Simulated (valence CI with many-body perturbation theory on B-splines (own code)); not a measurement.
Values are calculated unless marked as measured or tabulated.
# Md⁷⁷⁺: magnetic and hyperfine properties of the levels

Level of theory: valence CI with perturbative core correlation (CI+MBPT): six valence electrons over a frozen Dirac-Fock core [Ar], a basis of 7 s, 7 p, 8 d, 6 f, 4 g, 1 h functions for each j, with the one-electron correlation potential Σ1, the two-electron term Σ2, the three-electron term Σ3, Breit, model QED; selected CI, second order for the rest, scaled by the run's own slope (own B-spline code, finite nucleus).

No measured spectrum was set against this ion. As an estimate, large intervals hold to a few tenths of a per cent, small ones and those within an open d or f shell to about a per cent. Among the levels kept, up to 400 cm⁻¹ of a level comes from second order outside the variational space, and about a tenth of that is noise between levels of different J, which matters for small intervals. Only levels of the ground parity were solved; by the run's estimate the other parity begins above the list, which can be wrong where configurations are misplaced.

A/g_I is the dipole constant over the nuclear g factor μ/I (μ in nuclear magnetons, uniformly magnetised nucleus), B/Q the quadrupole constant per barn. Both hold the static response of the core; the bare values leave it out. Large factors of s and p1/2 electrons are usually good to 5 to 10 %; those of open d and f shells near neutrality can be off by tens of per cent, and small factors of p3/2, d and f electrons come from cancelling terms and can be off by a factor of two or in sign, in half-filled shells by more. B is blank for J = 1/2, where it vanishes, and for nearly pure S terms. Energies count from the lowest level. Levels with J = 0 are left out.

Levels are named by their leading jj configuration (3d3/2^4 stands for four electrons in 3d with j = 3/2), which in mixed levels can hold well under half, so a name can repeat and another be missing. Letters in brackets count levels of one name in rising energy.

| Level | E (cm⁻¹) | g | A/g_I (MHz) | A/g_I bare | B/Q (MHz/b) | B/Q bare |
| --- | --- | --- | --- | --- | --- | --- |
| (3d3/2^4 3d5/2^2) J=4 | 0 | 1.192 | 114000 | 117000 | 202000 | 202000 |
| (3d3/2^4 3d5/2^2) J=2 | 108030 | 1.204 | 113000 | 116000 | -136000 | -136000 |
| (3d3/2^3 3d5/2^3) J=4 [a] | 2379900 | 1.173 | 118000 | 121000 | 198000 | 198000 |
| (3d3/2^3 3d5/2^3) J=3 [a] | 2386000 | 1.282 | 70800 | 74400 | -10300 | -10900 |
| (3d3/2^3 3d5/2^3) J=6 | 2450400 | 1.080 | 168000 | 170000 | -238000 | -238000 |
| (3d3/2^3 3d5/2^3) J=1 [a] | 2452300 | 1.181 | 129000 | 132000 | -70300 | -69600 |
| (3d3/2^3 3d5/2^3) J=5 | 2461700 | 1.115 | 147000 | 150000 | 119000 | 120000 |
| (3d3/2^3 3d5/2^3) J=2 [a] | 2567400 | 0.999 | 202000 | 203000 | -145000 | -144000 |
| (3d3/2^3 3d5/2^3) J=3 [b] | 2582500 | 1.059 | 177000 | 178000 | -10100 | -11100 |
| (3d3/2^3 3d5/2^3) J=4 [b] | 2755600 | 1.039 | 187000 | 189000 | -211000 | -211000 |
| (3d3/2^3 3d5/2^3) J=3 [c] | 2781100 | 1.044 | 185000 | 187000 | -241000 | -240000 |
| (3d3/2^3 3d5/2^3) J=1 [b] | 2783500 | 1.285 | 50100 | 53500 | 149000 | 149000 |
| (3d3/2^3 3d5/2^3) J=2 [b] | 2789600 | 1.104 | 154000 | 156000 | 308000 | 308000 |

Run time: the calculation behind this took 2.3 min of wall time on one thread of Intel Xeon at 2.3 GHz. The host was shared with other jobs, which can slow a run.
